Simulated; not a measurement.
All-electron atom: Rn in [Hg] 6p5 5f1 (not the ground configuration). Calculated with a radial shooting solver on a logarithmic mesh with Libxc functionals: scalar-relativistic Kohn-Sham, PBE, spin-unpolarised, spherical densities, finite nucleus; Fermi nuclear charge, rms radius 5.6915 fm. Some entries of the table are withheld. Estimate them.

| orbital | occ. | eigenvalue (Ry) | r(max) (bohr) |
|---|---|---|---|
| 1s | 2 | -7243.998 | 0.009128 |
| 2s | 2 | -1319.717 | 0.05343 |
| 2p | 6 | (1) | 0.04490 |
| 3s | 2 | -324.1032 | 0.1508 |
| 3p | 6 | -267.4993 | 0.1519 |
| 3d | 10 | -213.1345 | 0.1239 |
| 4s | 2 | -77.69235 | 0.3375 |
| 4p | 6 | -59.15011 | 0.3577 |
| 4d | 10 | -38.73845 | 0.3622 |
| 4f | 14 | -16.49234 | (2) |
| 5s | 2 | -15.36778 | 0.7199 |
| 5p | 6 | -9.95544 | 0.8007 |
| 5d | 10 | -3.96099 | 0.9347 |
| 6s | 2 | -2.13087 | 1.639 |
| 6p | 5 | -1.04319 | 2.023 |
| 5f | 1 | -0.03170 | 16.49 |

Answer. 
(1) 2p eigenvalue (Ry): -1119.651
(2) 4f r(max) (bohr): 0.3208

Cost: the calculation behind this took 0.2 s of wall time on one thread (processor not recorded).
